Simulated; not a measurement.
Computed with an electronic-structure code on PBE0-D4/def2-TZVP structures; ΔE is electronic, products minus reactants. CCSD(T)/CBS is the MP2 limit (def2-TZVPP, def2-QZVPP) plus CCSD(T) − MP2 in def2-TZVPP, frozen cores. DFT in def2-TZVPP. def2 core potentials past Kr. For In outer-core shells are correlated without core-valence functions, which leaves a few kJ/mol of doubt a bond. Each species was taken in one conformer, which may not be the lowest.

Reaction (formal exchange of groups at a C–O bond): `CCOC(O)F` + `[OH][InH][Cl]` → `C[CH2][In]([OH])[Cl]` + `OC(O)F`

```csv
level,ΔE (kJ/mol),difference from CCSD(T)/CBS
r2SCAN-D4,-43.1,11.5
PBE0-D4,-45.0,9.6
r2SCAN,-43.3,11.3
PBE0,-45.2,9.4
HF/def2-TZVPP,-28.9,25.7
MP2/def2-TZVPP,-60.6,-6.0
CCSD/def2-TZVPP,-47.3,7.3
CCSD(T)/def2-TZVPP,-49.1,5.5
SCS-MP2/def2-QZVPP,-56.4,-1.8
HF/CBS(def2),-29.1,25.5
CCSD(T)/CBS,-54.6,0
```

Largest T1 diagnostic among the species: 0.015.

In def2-TZVPP, CCSD(T) changes the Hartree–Fock value by −20.2 kJ/mol (the triples alone add −1.8 kJ/mol) and MP2 changes it by −31.8 kJ/mol.

CCSD(T)/CBS has its own doubt, a few kJ/mol and more with outer-core shells, so smaller differences from it don't rank the levels.

Wall-clock times of runs on species here: PBE0-D4/def2-TZVP vibrational analysis (3 runs), 59 s to 3.3 min each. They ran on 2 to 4 threads of AMD EPYC 7B13 or Arm Neoverse V1 (where recorded). Some shared hosts; development build.
